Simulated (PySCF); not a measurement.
Isomers C4H10O2Si2:

A. SMILES COC(=O)/C([SiH3])=C\[SiH3]
B. SMILES C#CC[SiH2]O[SiH2]OC
C. SMILES C1(C)=C(OC)[SiH2][SiH2]O1
D. `[SiH2]1[C@@H](C(C)=O)[C@@H]1O[SiH3]`
E. SMILES [SiH3]O[SiH2]OCCC#C

Spectrum 1. 13C{1H} NMR (computed): δ 162.3 (C), 141.8 (C), 62.1 (CH3), 17.3 (CH3).

Spectrum 2. 13C{1H} NMR (computed): δ 210.4 (C), 65.7 (CH), 33.8 (CH), 33.3 (CH3).

Spectrum 3. 13C{1H} NMR (computed): δ 85.4 (C), 74.2 (CH), 50.5 (CH3), 8.0 (CH2).

Spectrum 4. 13C{1H} NMR (computed): δ 88.6 (C), 77.5 (CH), 63.6 (CH2), 25.8 (CH2).

Spectrum 5. 13C{1H} NMR (computed): δ 182.8 (CH), 177.7 (C), 150.2 (C), 52.9 (CH3).

Relativity neglected, fast rotation and ring inversion assumed for equivalent nuclei, one conformer, no solvent model. GFN2-xTB structure; shielding tensors at PBE0/pcSseg-1 (GIAO); PySCF.

δ = σ(ref) − σ, references computed at the same level: 13C (σref 186.93) against TMS. Shifts are as computed. Against solution values, carbons near 30 ppm lie about +3 ppm off and those near 130 ppm about +5 ppm. Of 1309 compounds with measured shifts, 239 miss one by over three times the rms of a fit or turn the order of signals round; such compounds aren't used in these exercises.

Match each spectrum to its structure.

## Answers

1–C, 2–D, 3–B, 4–E, 5–A.

- Spectrum 1 (C): 4 13C signals; δC 162.3 is an alkene carbon bearing oxygen; δC 141.8 is an alkene carbon bearing oxygen.
- Spectrum 2 (D): 4 13C signals; δC 210.4 is a ketone carbonyl carbon; δC 65.7 is a three-membered-ring carbon.
- Spectrum 3 (B): 4 13C signals; δC 85.4 is an alkyne carbon; δC 74.2 is a terminal alkyne carbon.
- Spectrum 4 (E): 4 13C signals; δC 88.6 is an alkyne carbon; δC 77.5 is a terminal alkyne carbon.
- Spectrum 5 (A): 4 13C signals; δC 182.8 is a β carbon of a C=C–C=O unit; δC 177.7 is an ester carbonyl carbon.

Cost: 5 timed runs behind this (PBE0/pcSseg-1 NMR shielding; inputs of 18 atoms) needed 38 to 83 s of wall time each (median 81 s), on one thread of Arm Neoverse N1 or Arm Neoverse V1. The hosts were shared with other jobs, which can slow a run.
